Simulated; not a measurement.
One molecule, several partners

OCS beside different partners, each pair relaxed from a docking trial to one local arrangement, named by its closest contact against the van der Waals radii; a more strongly bound one may exist. Pairs that react, share a proton or have a doubtful reference are left out. Counterpoise interaction energies from the frozen fragments; negative means bound. Gas-phase electronic energies, without zero-point energy, by CCSD(T) at an estimated basis limit (MP2 extrapolated from triple and quadruple zeta, plus CCSD(T) − MP2 in triple zeta); the program, def2-TZVPPD and QZVPPD, frozen cores, on PBE0-D4/def2-TZVP structures. Extrapolation: Hartree–Fock as exp(−7.88 √X), correlation as X^−2.97.

| partner | closest contact, atom of OCS first (Å) | interaction energy (kJ/mol) |
| --- | --- | --- |
| AsH₃ | S···As 3.86 | -5.5 |
| H₂ | C···H 3.24 | -2.0 |
| HF | O···H 1.92 | ? |
| H₂S | C···S 3.70 | -5.3 |
| NH₄⁺ | S···H 2.27 | -27.2 |

(1) What is the interaction energy with HF? (Judge from chemistry; the value comes from the calculation.)

(2) Which of these pairs would not bind at these structures without electron correlation? (A judgement: the text doesn't fix the answer.)

The T1 diagnostic stays at or below 0.019. The filled d shells of As are correlated in sets not built for that, so values that involve them are less sure.

For scale, one of the runs: CCSD(T)/def2-TZVPPD, 233 basis functions, launched by `dft run in.yaml --threads 4 --pin off --events-out ev --progress --plain --max-ram 9574MiB`. Time: 39 s of wall clock on 4 CPU threads of an Intel Xeon Platinum 8488C; the host was shared. Peak host memory: 4.2 GiB.

Results:

(1) By the calculation: -12.7 kJ/mol. It counts from the two fragments frozen as in the pair.

(2) Computed: AsH₃, H₂S, H₂: the Hartree–Fock interaction is repulsive at this distance, so correlation does the binding there; at its own, longer distance Hartree–Fock may still bind a polar pair.
